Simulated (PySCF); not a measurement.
A geometry optimisation on `c1ccc[cH+]cc1`.

Computed with PBE0-D3(BJ)/def2-SVP geometry optimisation, gas phase (PySCF 2.14.0). Start geometry: GFN2-xTB. A driver script takes a list of jobs; this job's settings line and coordinates (Å) are shown.

Input:
```
{"job": {"xc": "PBE0", "basis": "def2-SVP", "d3": "d3bj", "grid": 2, "kind": "geom"}, "charge": 1, "multiplicity": 1}
C     -1.344123     0.870555    -0.075723
C     -1.519501    -0.509041    -0.048486
C     -0.550571    -1.505237     0.013296
C      0.832850    -1.368127     0.061399
C      1.589121    -0.200704     0.064825
C      1.148645     1.117844     0.016989
C     -0.156611     1.594447    -0.047687
H     -2.253214     1.459119    -0.124015
H     -2.547153    -0.852759    -0.079397
H     -0.922939    -2.523188     0.025672
H      1.396083    -2.293335     0.104974
H      2.663616    -0.336380     0.111974
H      1.925679     1.873546     0.033378
H     -0.262560     2.672787    -0.079365
```

Output:
```
step   0  E = -270.15585761  max force = 0.007381
step   1  E = -270.15657155  max force = 0.001217
step   2  E = -270.15657849  max force = 0.000084
optimisation converged
```

Energies in Eh; «max force» is the largest Cartesian gradient component in Eh/bohr.

Question: Give the first gradient maximum in eV/Å.

Answer: With 1 Eh/bohr = 51.422 eV/Å, 0.380 eV/Å.

In short: final energy -270.15658 Eh after 2 steps.

Question: Where do the atoms end?

Answer: 0.013 Å rms from the input after alignment:
```
atom  x, y, z in Å
C1    -1.3480    0.8749   -0.0746
C2    -1.5243   -0.5104   -0.0482
C3    -0.5517   -1.5109    0.0149
C4     0.8373   -1.3733    0.0667
C5     1.5969   -0.2012    0.0678
C6     1.1550    1.1229    0.0181
C7    -0.1556    1.6017   -0.0451
H8    -2.2654    1.4695   -0.1252
H9    -2.5616   -0.8578   -0.0810
H10   -0.9278   -2.5386    0.0251
H11    1.4056   -2.3075    0.1123
H12    2.6817   -0.3384    0.1140
H13    1.9393    1.8860    0.0303
H14   -0.2624    2.6905   -0.0755
```

Question: Estimate the wall time. Hardware: Arm Neoverse V1, one thread (shared host). And the peak memory of the process?

Answer: About 20 s, with 0.72 GiB resident at the peak, the Python interpreter and its libraries included.
Labels such as C1 count atoms from 1, the log's own numbers from 0.
